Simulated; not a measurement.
Reactions of `CB1CN1[SiH3]`.

Calculated with an electronic-structure code (gas phase, PBE0-D4/def2-TZVP geometries, no zero-point term in ΔE). CBS: MP2 limit from def2 TZ/QZ plus the TZ coupled-cluster correction, frozen cores. This one scheme is used for every species, atoms too. No spin–orbit coupling; open shells (•) take unrestricted orbitals. Spin–orbit coupling would lower the free atoms: a little for B, C, Si. One conformer a species, not always the lowest.

(1) Order these by ΔE at CCSD(T)/CBS, lowest first. (An estimate is asked.)
A. `CB1CN1[SiH3]` → `CB1CN1` + `[SiH2]`
B. `CB1CN1[SiH3]` → `[SiH3]N1BC1` + `[CH2]` (triplet)
C. `CB1CN1[SiH3]` → B• + 2 C• + 8 H• + N• + Si•
D. `CB1CN1[SiH3]` + `[NH2][AlH2]` → `C[NH][AlH2]` + `[SiH3]N1BC1`
E. `CB1CN1[SiH3]` + `NB(N)O` → `NB(N)O[SiH3]` + `CB1CN1`
F. `CB1CN1[SiH3]` + `O[Si](O)(O)F` → `O[Si](O)(F)O[SiH3]` + `CB1CN1`
G. `CB1CN1[SiH3]` → `C=CB(N)[SiH3]`
H. `CB1CN1[SiH3]` + `NN[SiH3]` → `NN([SiH3])[SiH3]` + `CB1CN1`

Largest T1 diagnostic: 0.014, for `[SiH2]`.

## Answers

(1) F (-7.5 kcal/mol), E (-5.2 kcal/mol), G (-2.7 kcal/mol), H (+4.3 kcal/mol), D (+22.7 kcal/mol), A (+73.9 kcal/mol), B (+116.3 kcal/mol), C (+1155.7 kcal/mol).

Wall times of runs on species here (3 to 13 atoms): PBE0-D4/def2-TZVP relaxation (14 runs), 1.3 s to 3.8 min each; PBE0-D4/def2-TZVP vibrational analysis (12 runs), 0.9 s to 3.5 min each. They ran on 2 to 4 threads of various AMD EPYC, Arm Neoverse and Intel Xeon processors (where recorded). Some hosts were shared, and the program was a development build.
